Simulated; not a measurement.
All-electron atom: U4+ in [Hg] 5f2 6p5 6f1 (not the ground configuration). Method: scalar-relativistic Kohn-Sham, RPBE, spin-polarised, spherical densities, finite nucleus; open shells are filled with parallel spins first (spin-orbit coupling, left out, can overturn this in heavy ions); Fermi nuclear charge, rms radius 5.8571 fm; computed with a radial shooting solver on a logarithmic mesh with Libxc functionals.

Radial electron density D(r) = 4 pi r^2 rho(r):

```
   r/bohr * D(r) (the largest magnitude, 178, reaches the edge; | marks zero)
 0.001036 |      *
 0.001415 |          *
 0.001949 |              *
 0.002684 |                     *
 0.003697 |                            *
  0.00505 |                                  *
 0.006955 |                                       *
 0.009578 |                                        *
  0.01319 |                                     *
  0.01816 |                                   *
  0.02481 |                                         *
  0.03417 |                                                    *
  0.04706 |                                                      *
  0.06481 |                                             *
  0.08854 |                                              *
   0.1219 |                                                     *
   0.1679 |                                       *
   0.2312 |                                 *
   0.3184 |                                     *
    0.435 |                    *
   0.5991 |            *
    0.825 |         *
    1.136 |    *
    1.552 |  *
    2.138 |*
    2.944 *
    4.054 *
    5.583 *
    7.627 *
     10.5 *
```

D(r) has 4 maxima, at r = 0.00856, 0.0424, 0.118, 0.292 bohr, and minima at 0.0173, 0.0748, 0.208 bohr, inside which lie 1.84, 10.85, 30.06 electrons.

Timing: the calculation behind this needed 0.48 s of wall time on one thread (processor not recorded).
